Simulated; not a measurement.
The cluster Si₃C₅⁻. The state is a doublet with charge -1. Geometry PBE-D4/def2-SVPD; atoms count from 1.

```xyz
8

Si   -2.1489   -1.2092    0.8062
Si    1.3293   -1.9355    1.1030
Si    0.6330    2.4287   -1.4746
C    -0.2356   -0.9041    0.5489
C    -1.1860    0.0777    0.0003
C     0.9415    0.8275   -0.5309
C    -0.4352    1.1149   -0.6484
C     1.1020   -0.4001    0.1955
```

The highest occupied level of the relaxed charge -1 doublet lies above zero (up to 0.24 eV). By energy differences its removal costs 1.04 eV (each at its own geometry, to the charge 0 singlet, at PBE0-D4/def2-TZVPD); the vertical value is larger still, so the positive level points to self-interaction error. The structure comes from a short search, and lower isomers may exist.

Problem. Estimate the Mulliken populations from the PBE0/def2-TZVPD orbitals of the program.

Solution. 
```tsv
atom	charge (e)	spin (α − β)
Si1	-0.32	0.31
Si2	-0.32	0.31
Si3	-0.40	0.62
C4	0.30	-0.02
C5	-0.09	-0.01
C6	-0.05	-0.09
C7	-0.05	-0.09
C8	-0.09	-0.01
```
Mulliken values and Mayer orders depend strongly on the basis. With diffuse functions, as here, like atoms can get unlike values, and bond orders can come out too low or too high.

Problem. Where does the spin sit?

Solution. Summed by element: Si 1.23, C -0.23, of 1 unpaired in all. Largest on single atoms: Si3 0.62, Si1 0.31, Si2 0.31.

Problem. And the Mayer bond orders between bonded heavy atoms (over 0.3)?

Solution. Si1–C4 0.77 (1.95 Å); Si1–C5 1.12 (1.80 Å); Si2–C4 0.77 (1.95 Å); Si2–C8 1.12 (1.80 Å); Si3–C6 0.79 (1.88 Å); Si3–C7 0.79 (1.88 Å); C4–C5 0.77 (1.47 Å); C4–C8 0.77 (1.47 Å); C5–C7 0.45 (1.44 Å); C6–C7 1.32 (1.41 Å); C6–C8 0.45 (1.44 Å).
